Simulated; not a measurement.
Reactions of Ge3H14Si3 (`[SiH3][SiH2][GeH2][GeH2][SiH2][GeH3]`).

Program: an electronic-structure code. Geometries: PBE0-D4/def2-TZVP. ΔE: electronic, gas phase. CCSD(T)/CBS is the MP2 limit (def2-TZVPP, def2-QZVPP) plus CCSD(T) − MP2 in def2-TZVPP, frozen cores. This one scheme is used for every species. DFT in def2-TZVPP. Elements past krypton have def2 core potentials. For Ge, Sn outer-core shells are correlated without core-valence functions, which leaves a few kJ/mol of doubt a bond. Scalar relativity is left out up to krypton. Each species was taken in one conformer, which may not be the lowest.

```csv
reaction,B2PLYP (kcal/mol),r2SCAN-D4 (kcal/mol),CCSD/CBS(def2) (kcal/mol),CCSD(T)/CBS(def2) (kcal/mol)
`[SiH3][SiH2][GeH2][GeH2][SiH2][GeH3]` + `[SiH3][SiH2][SiH3]` → `[SiH3][SiH2][SiH2][GeH2][SiH2][SiH3]` + `[GeH3][SiH2][GeH3]`,4.1,2.9,3.9,3.7
`[SiH3][SiH2][GeH2][GeH2][SiH2][GeH3]` + `[CH2]1[NH][AlH]1` → `[SiH3][N]1[CH2][AlH]1` + `[SiH3][GeH2][GeH2][SiH2][GeH3]`,-16.1,-13.1,-14.9,-14.2
`[SiH3][SiH2][GeH2][GeH2][SiH2][GeH3]` + `CO[SiH](O)O` → `CO[SiH](O)O[SiH3]` + `[SiH3][GeH2][GeH2][SiH2][GeH3]`,-24.1,-20.7,-23.3,-22.0
`[SiH3][SiH2][GeH2][GeH2][SiH2][GeH3]` → `[SiH3][SiH2][GeH2][GeH2][GeH2][SiH3]`,-3.7,-2.8,-3.6,-3.4
`[SiH3][SiH2][GeH2][GeH2][SiH2][GeH3]` + `N[SiH](N)[SiH3]` → `N[SiH](N)[GeH3]` + `[SiH3][SiH2][GeH2][GeH2][SiH2][SiH3]`,-0.5,-0.7,-0.6,-0.6
`[SiH3][SiH2][GeH2][GeH2][SiH2][GeH3]` + SiH₄ → `[SiH3][SiH2][GeH2][GeH2][SiH2][SiH3]` + GeH₄,4.1,3.1,4.1,4.1
`[SiH3][SiH2][GeH2][GeH2][SiH2][GeH3]` + H₂O → `[OH][GeH2][SiH2][SiH3]` + `[GeH3][SiH2][GeH3]`,4.5,7.1,8.7,9.8
`[SiH3][SiH2][GeH2][GeH2][SiH2][GeH3]` + `C[S][Sn][OH]` → `C[S][Sn][O][SiH3]` + `[SiH3][GeH2][GeH2][SiH2][GeH3]`,-25.4,-21.7,-24.3,-23.3
`[SiH3][SiH2][GeH2][GeH2][SiH2][GeH3]` + `[SiH3][GeH2][GeH2][SiH2][GeH3]` → `[SiH3][SiH2][GeH2][GeH2][GeH2][SiH3]` + `[GeH3][SiH2][GeH2][SiH2][GeH3]`,0.1,0.0,0.0,0.0
`[SiH3][SiH2][GeH2][GeH2][SiH2][GeH3]` → `[GeH2]` + `[SiH3][SiH2][GeH2][SiH2][GeH3]`,46.9,53.2,48.9,50.5
```

Largest T1 diagnostic: 0.016, for `C[S][Sn][OH]`.

Wall times of runs on species here (3 to 20 atoms): PBE0-D4/def2-TZVPP single point (22 runs), 0.2 to 8 s each on 2 to 6 threads, plus one NVIDIA H100 GPU for 9 of the runs; CCSD(T)/def2-QZVPP single point (4 runs), 1.4 to 33 s each on 2 threads; CCSD(T)/def2-TZVPP single point (22 runs), 0.3 s to 3.1 min each on 2 to 6 threads, plus one NVIDIA H100 GPU for 9 of the runs; PBE0-D4/def2-TZVP vibrational analysis (12 runs), 0.8 s to 3.4 min each on 2 to 4 threads. They ran on various AMD EPYC, Arm Neoverse and Intel Xeon processors (where recorded). Some hosts and some GPUs were shared, and the program was a development build.
